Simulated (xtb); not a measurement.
xtb input (GFN2-xTB):

```bash
xtb mol.xyz --gfn 2 --sp --chrg 0 --uhf 0
```
mol.xyz:
```
6

B      0.00058351     0.00644467    -1.33555701
H      1.16742881     0.01008716    -1.64248630
H     -0.58450947     1.01723849    -1.63839176
H     -0.58076584    -1.00354088    -1.64814131
C     -0.00008043    -0.00088834     0.18409470
O     -0.00057356    -0.00633476     1.31277952
```

Output:

```
           -------------------------------------------------
          |                Calculation Setup                |
           -------------------------------------------------

           -------------------------------------------------
          |                 G F N 2 - x T B                 |
           -------------------------------------------------

        Reference                      10.1021/acs.jctc.8b01176
      * Hamiltonian:
        H0-scaling (s, p, d)           1.850000    2.230000    2.230000
        zeta-weighting                 0.500000
      * Dispersion:
        s8                             2.700000
        a1                             0.520000
        a2                             5.000000
        s9                             5.000000
      * Repulsion:
        kExp                           1.500000    1.000000
        rExp                           1.000000
      * Coulomb:
        alpha                          2.000000
        third order                    shell-resolved
        anisotropic                    true
        a3                             3.000000
        a5                             4.000000
        cn-shift                       1.200000
        cn-exp                         4.000000
        max-rad                        5.000000

          ...................................................
          :                      SETUP                      :
          :.................................................:
          :  # basis functions                  15          :
          :  # atomic orbitals                  15          :
          :  # shells                            9          :
          :  # electrons                        16          :
          :  max. iterations                   250          :
          :  Hamiltonian                  GFN2-xTB          :
          :  restarted?                      false          :
          :  GBSA solvation                  false          :
          :  PC potential                    false          :
          :  electronic temp.          300.0000000     K    :
          :  accuracy                    1.0000000          :
          :  -> integral cutoff          0.2500000E+02      :
          :  -> integral neglect         0.1000000E-07      :
          :  -> SCF convergence          0.1000000E-05 Eh   :
          :  -> wf. convergence          0.1000000E-03 e    :
          :  Broyden damping             0.4000000          :
          :  net charge                          0          :
          :  unpaired electrons                  0          :
          ...................................................

 iter      E             dE          RMSdq      gap      omega  full diag
   1     -8.9501739 -0.895017E+01  0.108E+01    6.67       0.0  T
   2     -9.0155389 -0.653650E-01  0.598E+00    4.02       1.0  T
   3     -9.0103114  0.522747E-02  0.314E+00    4.31       1.0  T
   4     -9.0389345 -0.286231E-01  0.110E+00    3.57       1.0  T
   5     -9.0387879  0.146635E-03  0.102E+00    4.19       1.0  T
   6     -9.0425444 -0.375657E-02  0.237E-01    3.89       1.0  T
   7     -9.0424231  0.121335E-03  0.220E-01    3.81       1.0  T
   8     -9.0425446 -0.121467E-03  0.152E-01    3.79       1.0  T
   9     -9.0427233 -0.178734E-03  0.175E-02    3.82       2.3  T
  10     -9.0427243 -0.100527E-05  0.421E-03    3.82       9.7  T
  11     -9.0427244 -0.551352E-07  0.813E-04    3.82      50.2  T
  12     -9.0427244 -0.386774E-08  0.226E-04    3.81     180.4  T

   *** convergence criteria satisfied after 12 iterations ***

         #    Occupation            Energy/Eh            Energy/eV
      -------------------------------------------------------------
         1        2.0000           -0.7903044             -21.5053
         2        2.0000           -0.6510274             -17.7154
         3        2.0000           -0.6129253             -16.6785
         4        2.0000           -0.6129253             -16.6785
         5        2.0000           -0.5347536             -14.5514
         6        2.0000           -0.4359411             -11.8626
         7        2.0000           -0.4077756             -11.0961
         8        2.0000           -0.4077756             -11.0961 (HOMO)
         9                         -0.2675791              -7.2812 (LUMO)
        10                         -0.2675791              -7.2812
        11                          0.1646041               4.4791
        12                          0.3014876               8.2039
        13                          0.3014876               8.2039
       ...                                ...                  ...
        15                          1.0596747              28.8352
      -------------------------------------------------------------
                  HL-Gap            0.1401965 Eh            3.8149 eV
             Fermi-level           -0.3376774 Eh           -9.1887 eV

 SCC (total)                   0 d,  0 h,  0 min,  0.004 sec
 SCC setup                      ...        0 min,  0.000 sec (  4.795%)
 Dispersion                     ...        0 min,  0.000 sec (  1.940%)
 classical contributions        ...        0 min,  0.000 sec (  0.898%)
 integral evaluation            ...        0 min,  0.000 sec ( 10.159%)
 iterations                     ...        0 min,  0.003 sec ( 58.962%)
 molecular gradient             ...        0 min,  0.001 sec ( 17.570%)
 printout                       ...        0 min,  0.000 sec (  5.280%)

         :::::::::::::::::::::::::::::::::::::::::::::::::::::
         ::                     SUMMARY                     ::
         :::::::::::::::::::::::::::::::::::::::::::::::::::::
         :: total energy              -8.930036582372 Eh    ::
         :: gradient norm              0.058046695181 Eh/a0 ::
         :: HOMO-LUMO gap              3.814940774627 eV    ::
         ::.................................................::
         :: SCC energy                -9.042724234626 Eh    ::
         :: -> isotropic ES            0.035903260019 Eh    ::
         :: -> anisotropic ES          0.005623763633 Eh    ::
         :: -> anisotropic XC          0.005777150992 Eh    ::
         :: -> dispersion             -0.001836433838 Eh    ::
         :: repulsion energy           0.112687652254 Eh    ::
         :: add. restraining           0.000000000000 Eh    ::
         :: total charge              -0.000000000000 e     ::
         :::::::::::::::::::::::::::::::::::::::::::::::::::::

           -------------------------------------------------
          |                Property Printout                |
           -------------------------------------------------

    * Orbital Energies and Occupations

         #    Occupation            Energy/Eh            Energy/eV
      -------------------------------------------------------------
         1        2.0000           -0.7903044             -21.5053
         2        2.0000           -0.6510274             -17.7154
         3        2.0000           -0.6129253             -16.6785
         4        2.0000           -0.6129253             -16.6785
         5        2.0000           -0.5347536             -14.5514
         6        2.0000           -0.4359411             -11.8626
         7        2.0000           -0.4077756             -11.0961
         8        2.0000           -0.4077756             -11.0961 (HOMO)
         9                         -0.2675791              -7.2812 (LUMO)
        10                         -0.2675791              -7.2812
        11                          0.1646041               4.4791
        12                          0.3014876               8.2039
        13                          0.3014876               8.2039
Note: The following floating-point exceptions are signalling: IEEE_DENORMAL
normal termination of xtb
        14                          0.4410361              12.0012
        15                          1.0596747              28.8352
      -------------------------------------------------------------
                  HL-Gap            0.1401965 Eh            3.8149 eV
             Fermi-level           -0.3376774 Eh           -9.1887 eV

     #   Z          covCN         q      C6AA      α(0)
     1   5 B        3.674     0.042    21.698     7.557
     2   1 H        0.923    -0.040     3.850     3.068
     3   1 H        0.923    -0.040     3.850     3.068
     4   1 H        0.923    -0.040     3.850     3.068
     5   6 C        1.760     0.202    26.475     8.320
     6   8 O        0.856    -0.125    16.884     5.509

 Mol. C6AA /au·bohr⁶  :        389.427816
 Mol. C8AA /au·bohr⁸  :       9158.192668
 Mol. α(0) /au        :         30.591986

Wiberg/Mayer (AO) data.
largest (>0.10) Wiberg bond orders for each atom

 ---------------------------------------------------------------------------
     #   Z sym  total        # sym  WBO       # sym  WBO       # sym  WBO
 ---------------------------------------------------------------------------
     1   5 B    3.668 --     5 C    1.044     2 H    0.840     4 H    0.840
                             3 H    0.840     6 O    0.103
     2   1 H    0.998 --     1 B    0.840
     3   1 H    0.998 --     1 B    0.840
     4   1 H    0.998 --     1 B    0.840
     5   6 C    3.612 --     6 O    2.270     1 B    1.044
     6   8 O    2.540 --     5 C    2.270     1 B    0.103
 ---------------------------------------------------------------------------

Topologies differ in total number of bonds
Writing topology from bond orders to xtbtopo.mol

molecular dipole:
                 x           y           z       tot (Debye)
 q only:       -0.000      -0.000       0.024
   full:       -0.000      -0.001       0.283       0.720
molecular quadrupole (traceless):
                xx          xy          yy          xz          yz          zz
 q only:        0.666      -0.000       0.666       0.001       0.010      -1.333
  q+dip:        1.162      -0.000       1.162       0.002       0.017      -2.325
   full:        1.663      -0.000       1.663       0.002       0.024      -3.326

           -------------------------------------------------
          | TOTAL ENERGY               -8.930036582372 Eh   |
          | GRADIENT NORM               0.058046695181 Eh/α |
          | HOMO-LUMO GAP               3.814940774627 eV   |
           -------------------------------------------------

------------------------------------------------------------------------
------------------------------------------------------------------------
 total:
 SCF:
```
